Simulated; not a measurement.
The numbers below are computed, except where a source is named.
Task: The mean radii <r> (bohr) of the occupied orbitals of an atom or ion are listed with their occupations. Level of theory: scalar-relativistic Kohn-Sham, SCAN, spin-polarised, spherical densities, finite nucleus; meta-GGA in the generalised Kohn-Sham scheme; Fermi nuclear charge, rms radius of each element as measured or else 0.836 A^(1/3) + 0.57 fm (a radial shooting solver on a logarithmic mesh with Libxc functionals).

orbital  occ.      <r>
1s          2  0.01301
2s          2  0.05417
2p          6  0.05079
3s          2   0.1335
3p          6   0.1358

Name the element and its charge. Open shells, if any, are filled with parallel spins first.

Result: Z = 95, americium, charge +77: Am77+ in [Ar]. The 1s radius gives Z: for a bare nucleus <r> = (2 gamma + 1)/(2Z) with gamma = sqrt(1 - (Z/c)^2), 0.01285 bohr for Z = 95, and screening makes it slightly larger (0.01301 here). The occupations add up to 18, and the charge is Z minus that.

Run time: the run behind this took 0.1 s of wall time on one thread (processor not recorded).
